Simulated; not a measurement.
One start relaxed at several levels (unnamed code in def2-TZVP with def2 ECPs; PBE unrestricted, r2SCAN unrestricted, B3LYP (VWN5) unrestricted, PBE0 unrestricted): MoF4, multiplicity 1.

```xyz
5

Mo    -0.0232     0.0426     0.0150
F      2.0938    -0.0387    -0.0256
F      0.0404     2.0958    -0.0180
F     -2.1460     0.0164    -0.0028
F      0.0349    -2.1162     0.0315
```
Charge 0, spin multiplicity 1.

Bonds are judged by distance (1.2 times the sum of covalent radii, 1.32 for bridging hydrogen, 1.5 where pieces are held stiffly; atoms across a flat four-ring of two O, N, S or halogen bridges, and doubly bridged s-block atoms, are not joined).

The multiplicity alone is fixed; the levels may sit in different spatial states.

```csv
level,first stationary point,lowering from it (kcal/mol),final structure,point group,F–Mo bonds (Å),lowest mode (cm⁻¹),"rough cost (core-s, shared machine)"
PBE,minimum,0.0,"same bonds, four-coordinate with largest angles of 134° and 134°",Cs,1.847 to 1.853,26,600
r2SCAN,minimum,0.0,"same bonds, four-coordinate with largest angles of 154° and 143°",C2v,1.820 to 1.845,43,1000
B3LYP (VWN5),minimum,0.0,"same bonds, tetrahedral",D2d,1.859,62,900
PBE0,minimum,0.0,"same bonds, tetrahedral",D2d,1.845,43,800
```

Spin–orbit coupling is left out, which matters for heavy atoms.
PBE: At this level the state lies 9.07 kcal/mol above the end found at multiplicity 3.
PBE: With <S²> = 0.64, this M_S = 0 solution mixes singlet and triplet and is not a pure singlet.
r2SCAN: At this level the state lies 12.7 kcal/mol above the end found at multiplicity 3.
r2SCAN: With <S²> = 0.59, this M_S = 0 solution mixes singlet and triplet and is not a pure singlet.
B3LYP (VWN5): At this level the state lies 9.01 kcal/mol above the end found at multiplicity 3.
B3LYP (VWN5), PBE0: With <S²> = 0.99, this M_S = 0 solution mixes singlet and triplet and is not a pure singlet.
PBE0: At this level the state lies 9.71 kcal/mol above the end found at multiplicity 3.
